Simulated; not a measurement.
The numbers below are computed, except where a source is named.
Species: the dysprosium ion Dy3+. Configuration: [Kr] 4d10 4f9.5 5s2 5p5.5 (fractional occupations, a model configuration).

Level of theory: Dirac Kohn-Sham, AM05, spin-unpolarised, spherical densities, point nucleus; open shells fill j = l - 1/2 first (a radial shooting solver on a logarithmic mesh with Libxc functionals).

Energy parts (eV):
total: -330856.44
kinetic: 362926.52
electron-nucleus: -814246.06
Hartree: 127426.71
exchange-correlation: -6963.61

Orbitals (lengths in bohr, moments of r in powers of bohr; r(max) is where P^2 peaks):
orbital	occ.	eigenvalue (eV)	r(max)	<r>	small-component weight
1s1/2	2	-53586.50	0.01338	0.02113	6.07e-02
2s1/2	2	-8944.700	0.07625	0.08926	1.35e-02
2p1/2	2	-8509.647	0.05742	0.07440	1.35e-02
2p3/2	4	-7710.484	0.06344	0.08146	1.25e-02
3s1/2	2	-2013.760	0.2158	0.2343	4.30e-03
3p1/2	2	-1823.935	0.2032	0.2239	4.25e-03
3p3/2	4	-1658.013	0.2158	0.2373	3.95e-03
3d3/2	4	-1331.388	0.1708	0.2097	3.84e-03
3d5/2	6	-1295.124	0.1743	0.2139	3.75e-03
4s1/2	2	-421.8948	0.4945	0.5300	1.38e-03
4p1/2	2	-347.0641	0.4976	0.5404	1.30e-03
4p3/2	4	-309.8232	0.5248	0.5712	1.19e-03
4d3/2	4	-186.5303	0.5297	0.6032	1.02e-03
4d5/2	6	-179.7801	0.5385	0.6141	9.88e-04
5s1/2	2	-77.3795	1.152	1.281	2.92e-04
5p1/2	2	-56.6317	1.252	1.424	2.35e-04
5p3/2	3.5	-51.5117	1.330	1.515	2.09e-04
4f5/2	6	-33.1228	0.5342	0.8170	5.93e-04
4f7/2	3.5	-32.2022	0.5394	0.8299	5.81e-04
5d3/2	0	-24.7838	1.743	2.103	1.06e-04
5d5/2	0	-24.3017	1.777	2.141	1.03e-04
6s1/2	0	-22.6826	2.803	3.051	6.17e-05
6p1/2	0	-17.7439	3.243	3.534	4.77e-05
6p3/2	0	-16.8716	3.416	3.703	4.43e-05

The highest occupied level is 4f7/2 at -32.202 eV. The density falls to 0.001 e/bohr^3 at r = 3.19 bohr. Summed over all electrons, <r^2> = 33.93 bohr^2, which gives a Langevin (diamagnetic) susceptibility term of -26.9 x 10^-6 cm^3/mol.

Run time: the run behind this took 0.18 s (wall time) on one thread of Arm Neoverse V2. The host was shared, so the time is rough.
